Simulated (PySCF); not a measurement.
trans-Pd(CN)2(PF3)2, C₂F₆N₂P₂Pd (singlet state).
Bonds: Pd1–C2, Pd1–P4, Pd1–C8, Pd1–P10, C2–N3, P4–F5, P4–F6, P4–F7, C8–N9, P10–F11, P10–F12, P10–F13.

Computed by this run: PBE0-D3(BJ)/def2-SVP geometry optimisation, gas phase, def2 core potentials past Kr (PySCF 2.14.0); density fitting, grid level 1; the optimiser is geomeTRIC in internal coordinates, started from a GFN2-xTB structure with every atom displaced at random (about 0.03 Å).

At the end of the run (lengths in Å): Pd1–P10 2.247, P4–F6 1.563, P4–F5 1.562, C2–N3 1.162, Pd1–C2 1.987, P10–F13 1.565, C8–N9 1.163, Pd1–P4–F5 119.3°, C2–Pd1–C8 180.0°, F5–P4–F6 99.9°, C2–Pd1–P4 90.9°, C2–Pd1–P4–F5 -21°, C2–Pd1–P10–F11 -19°.

**Question.** These geometries were met on the way; a selection of coordinates is given. Order them by energy above the end point, lowest first.
A. Pd1–P10 2.194, P4–F6 1.596, P4–F5 1.528, C2–N3 1.156, Pd1–C2 1.992, P10–F13 1.553, C8–N9 1.159, Pd1–P4–F5 120.5°, C2–Pd1–C8 178.7°, F5–P4–F6 100.4°, C2–Pd1–P4 91.1°, C2–Pd1–P4–F5 -24°, C2–Pd1–P10–F11 -21°
B. Pd1–P10 2.229, P4–F6 1.561, P4–F5 1.550, C2–N3 1.165, Pd1–C2 1.992, P10–F13 1.563, C8–N9 1.161, Pd1–P4–F5 120.0°, C2–Pd1–C8 178.6°, F5–P4–F6 100.1°, C2–Pd1–P4 87.0°, C2–Pd1–P4–F5 -23°, C2–Pd1–P10–F11 -22°
C. Pd1–P10 2.244, P4–F6 1.562, P4–F5 1.561, C2–N3 1.164, Pd1–C2 1.989, P10–F13 1.566, C8–N9 1.163, Pd1–P4–F5 119.5°, C2–Pd1–C8 179.8°, F5–P4–F6 100.0°, C2–Pd1–P4 90.9°, C2–Pd1–P4–F5 -22°, C2–Pd1–P10–F11 -22°
D. Pd1–P10 2.114, P4–F6 1.657, P4–F5 1.469, C2–N3 1.103, Pd1–C2 1.931, P10–F13 1.514, C8–N9 1.200, Pd1–P4–F5 125.6°, C2–Pd1–C8 175.2°, F5–P4–F6 95.9°, C2–Pd1–P4 87.4°, C2–Pd1–P4–F5 -25°, C2–Pd1–P10–F11 -21°

**Answer.** C (0.004 eV), B (0.026 eV), A (0.100 eV), D (1.191 eV).

| step | E above end (eV) | rms distance from the end, all atoms (Å) | largest force (eV/Å) | rms shift of all bonds from the end (Å) |
| --- | --- | --- | --- | --- |
| 4 | 0.004 | 0.042 | 0.130 | 0.002 |
| 2 | 0.026 | 0.072 | 0.767 | 0.010 |
| 1 | 0.100 | 0.070 | 2.261 | 0.023 |
| 0 | 1.191 | 0.092 | 8.910 | 0.063 |

Rows stand in the order of the answer.

The PBE0-D3(BJ)/def2-SVP geometry optimisation behind this (13 atoms in its input) took 7.7 min on one thread of Arm Neoverse V2, with a peak memory of 1.2 GiB. The host was shared with other jobs, which can slow a run.
